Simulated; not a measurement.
## C3H10Ge: structure from calculated spectroscopic constants

These gas-phase data were calculated for one isomer of C3H10Ge at B3LYP-D3(BJ)/def2-SVP (harmonic, unscaled wavenumbers; equilibrium rotational constants with average atomic masses):

```
rotational constants            : 7.034, 2.945, 2.345 GHz
all wavenumbers above 1500 cm⁻¹ : 3139, 3135, 3104, 3092, 3082, 3039, 3037, 3020, 2101, 2095
dipole moment                   : 0.72 D (PBE0/def2-TZVPD)
```

Candidates:

(1) `C[CH2][GeH2][CH3]`, a singlet
(2) `[CH3][GeH]([CH3])[CH3]`, a singlet

Problem. Assign the data to one candidate and say why.

Solution. Candidate (1). 2 modes lie between 1900 and 2250 cm⁻¹, one for each Ge–H bond, while (2) has 1.

The same quantities for all candidates:

|  | rotational constants (GHz) | wavenumbers above 1500 cm⁻¹ | dipole (D) | E above the lowest, B3LYP-D3(BJ)/def2-SVP (kcal/mol) |
| --- | --- | --- | --- | --- |
| (1) | 7.034, 2.945, 2.345 | 3139, 3135, 3104, 3092, 3082, 3039, 3037, 3020, 2101, 2095 | 0.72 | 7.4 |
| (2) | 4.692, 4.692, 2.891 | 3134, 3134, 3133, 3130, 3129, 3129, 3035, 3034, 3034, 2084 | 0.49 | 0.0 |

Each candidate is one conformer. Programs: an electronic-structure code.

Cost: 6 timed runs behind this (inputs of 14 atoms) took 4.5 s to 1.9 min of wall time each (median 11 s), on 2 threads of AMD EPYC 9R45 (Zen 5). Launch command: `dft run input.yaml --threads 2 --pin off --max-ram 4350MiB --events-out events.jsonl --progress --plain --runs-dir runs`. The hosts were shared, so the times are rough. The program was a development build.
